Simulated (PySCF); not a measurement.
C₂H₄N (SMILES [CH2]N=C), doublet, geometry from GFN2-xTB.

PySCF was given this input:
```python
from pyscf import gto, scf, dft

mol = gto.Mole()
mol.atom = '''
    C     1.13632705   -0.22459938   -0.24900414
    N     0.01067356    0.38315855   -0.09788839
    C    -1.14308609   -0.01803587    0.31099199
    H     1.22560615   -1.30013518   -0.36821381
    H     2.02550454    0.37542219   -0.33831834
    H    -1.99841828    0.59691774    0.08990737
    H    -1.28685313   -0.89850310    0.92991642
'''
mol.basis = '6-31g*'
mol.spin = 1
mol.verbose = 3
mol.build()

mf = dft.UKS(mol)
mf.xc = 'm062x'
mf.kernel()
mf.analyze()
```

**Question.** What does this run give for the dipole moment, <S^2>, nuclear repulsion energy, HOMO energy?

**Answer.** 
The dipole moment is 1.12 D and the <S^2> comes out as 0.768. The nuclear repulsion energy is 66.9321 Eh and the HOMO energy is -6.22 eV.

These values belong to the state on which the SCF converged, which isn't shown to be the lowest.
